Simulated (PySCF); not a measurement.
ClGa, triplet, geometry from GFN2-xTB (such geometries of metal compounds can be far from the true shape) (the spin is typed, not shown lowest).

Input for PySCF:
```python
from pyscf import gto, scf, dft

mol = gto.Mole()
mol.atom = '''
    Ga   -0.00000000   -0.00000000   -0.78750881
    Cl    0.00000000    0.00000000    1.43604548
'''
mol.basis = 'sto-3g'
mol.spin = 2
mol.verbose = 4
mol.build()

mf = dft.UKS(mol)
mf.xc = 'r2scan'
mf.kernel()
```

Task: Estimate the total energy that R2SCAN/STO-3G run with PySCF returns for this input.

Result: -2357.472213 Ha

Task: Estimate the HOMO energy that R2SCAN/STO-3G returns for this input.

Result: -2.82 eV

Task: What nuclear repulsion energy does R2SCAN/STO-3G give?

Result: 125.4192 Eh

Task: What number of basis functions does R2SCAN/STO-3G give?

Result: 27

Task: Estimate the Mulliken (on the basis functions themselves) charges in atom order that R2SCAN/STO-3G returns for this input.

Result: Ga1 0.21, Cl2 -0.21

Task: Estimate the dipole moment that R2SCAN/STO-3G returns for this input.

Result: 1.06 D

These values belong to the state on which the SCF converged, which isn't shown to be the lowest.
